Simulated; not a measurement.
All-electron atom: Po LIX in [Ar] 3d8. Method: Dirac Kohn-Sham, PBE, spin-unpolarised, spherical densities, point nucleus; open shells are shared between the two j in proportion to 2j + 1; computed with a radial shooting solver on a logarithmic mesh with Libxc functionals.

Normalised radial functions P(r) = r R(r) (large component), r in bohr:

r	2p1/2	3d3/2	3d5/2
0.001535	0.1860	0.0005	0.0001
0.002183	0.2692	0.0010	0.0004
0.003104	0.3965	0.0024	0.0011
0.004413	0.5920	0.0054	0.0029
0.006275	0.8900	0.0127	0.0079
0.008923	1.3308	0.0298	0.0206
0.01279	1.9618	0.0707	0.0534
0.01819	2.7355	0.1609	0.1301
0.02586	3.5269	0.3505	0.2991
0.03677	4.0304	0.7118	0.6341
0.05228	3.8551	1.3029	1.2028
0.07434	2.8552	2.0556	1.9570
0.1057	1.4721	2.6364	2.5823
0.1515	0.4408	2.5255	2.5461
0.2154	0.0654	1.6149	1.6779
0.3063	0.0035	0.5878	0.6323
0.4356	0.0000	0.0959	0.1076
0.6193	0.0000	0.0050	0.0059
0.8806	0.0000	0.0000	0.0001

2p1/2: eigenvalue -19780.5 eV, 0 radial nodes, <r> = 0.0527 bohr, 90 % of the charge inside 0.0883 bohr. 3d3/2: eigenvalue -6147.5 eV, 0 radial nodes, <r> = 0.145 bohr, 90 % of the charge inside 0.224 bohr. 3d5/2: eigenvalue -6017.7 eV, 0 radial nodes, <r> = 0.150 bohr, 90 % of the charge inside 0.229 bohr.

Run time: the calculation behind this took 0.12 s of wall time on one thread (processor not recorded).
